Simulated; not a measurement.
Reactions of C2H5NSi, SMILES `C[SiH2]C#N`.

Gas-phase electronic energies from the program, PBE0-D4/def2-TZVP geometries. CCSD(T)/CBS adds triple-zeta CCSD(T) − MP2 to the extrapolated MP2 energy (def2 sets, frozen cores). This one scheme is used for every species, atoms too. Functionals use def2-TZVPP. No spin–orbit coupling; open shells (•) take unrestricted orbitals. Spin–orbit coupling would lower the free atoms: a little for C, Cl, Si. def2 core potentials past Kr. For Te outer-core shells are correlated without core-valence functions, so the limit isn't a true one: a few kJ/mol of doubt a bond, and 10 to 20 or more in all where bonds break to atoms. One conformer a species, not always the lowest.

```json
{"reaction": "`C[SiH2]C#N` → 2 C• + 5 H• + N• + Si•", "PBE-D4 (eV)": "37.00", "PBE0-D4 (eV)": "36.27", "CCSD(T)/CBS(def2) (eV)": "36.31"}
{"reaction": "`C[SiH2]C#N` + `[SiH3]`• → `C[SiH]C#N`• + SiH₄", "PBE-D4 (eV)": "-0.05", "PBE0-D4 (eV)": "-0.01", "CCSD(T)/CBS(def2) (eV)": "0.04"}
{"reaction": "`C[SiH2]C#N` → acetonitrile + `[SiH2]`", "PBE-D4 (eV)": "2.92", "PBE0-D4 (eV)": "3.01", "CCSD(T)/CBS(def2) (eV)": "2.99"}
{"reaction": "`C[SiH2]C#N` → `C1=C[SiH2]N1`", "PBE-D4 (eV)": "0.77", "PBE0-D4 (eV)": "0.73", "CCSD(T)/CBS(def2) (eV)": "1.01"}
{"reaction": "`C[SiH2]C#N` + ethanol → `CCOC#N` + `C[SiH3]`", "PBE-D4 (eV)": "0.96", "PBE0-D4 (eV)": "1.01", "CCSD(T)/CBS(def2) (eV)": "1.20"}
{"reaction": "`C[SiH2]C#N` + CH₃OH → `CO[SiH2]C` + `C#N`", "PBE-D4 (eV)": "-0.39", "PBE0-D4 (eV)": "-0.41", "CCSD(T)/CBS(def2) (eV)": "-0.48"}
{"reaction": "`C[SiH2]C#N` + Cl• → `C[SiH]C#N`• + HCl", "PBE-D4 (eV)": "-0.70", "PBE0-D4 (eV)": "-0.57", "CCSD(T)/CBS(def2) (eV)": "-0.41"}
{"reaction": "`C[SiH2]C#N` → `C#C[SiH2]N`", "PBE-D4 (eV)": "0.88", "PBE0-D4 (eV)": "0.86", "CCSD(T)/CBS(def2) (eV)": "0.80"}
{"reaction": "`C[SiH2]C#N` + H₂Te → `C[SiH2][TeH]` + `C#N`", "PBE-D4 (eV)": "-0.21", "PBE0-D4 (eV)": "-0.21", "CCSD(T)/CBS(def2) (eV)": "-0.20"}
{"reaction": "`C[SiH2]C#N` + `N[SiH3]` → `N#C[SiH2]N[SiH3]` + CH₄", "PBE-D4 (eV)": "-0.60", "PBE0-D4 (eV)": "-0.62", "CCSD(T)/CBS(def2) (eV)": "-0.68"}
```

Largest T1 diagnostic: 0.022, for `C[SiH]C#N`•.

Wall-clock times of runs on species here (2 to 12 atoms): PBE0-D4/def2-TZVPP single point (20 runs), 0.2 to 5.5 s each on 2 to 4 threads; PBE-D4/def2-TZVPP single point (20 runs), 0.25 to 4.7 s each on 2 to 4 threads; CCSD(T)/def2-TZVPP single point (20 runs), 0.25 s to 2.3 min each on 2 to 4 threads, plus one NVIDIA H100 GPU for 2 of the runs; PBE0-D4/def2-TZVP relaxation (20 runs), 0.65 to 43 s each on 2 to 4 threads; PBE0-D4/def2-TZVP vibrational analysis (20 runs), 0.9 s to 3.4 min each on 2 to 4 threads. They ran on various AMD EPYC, Arm Neoverse and Intel Xeon processors (where recorded). Some hosts and some GPUs were shared with other jobs. The program was a development build.
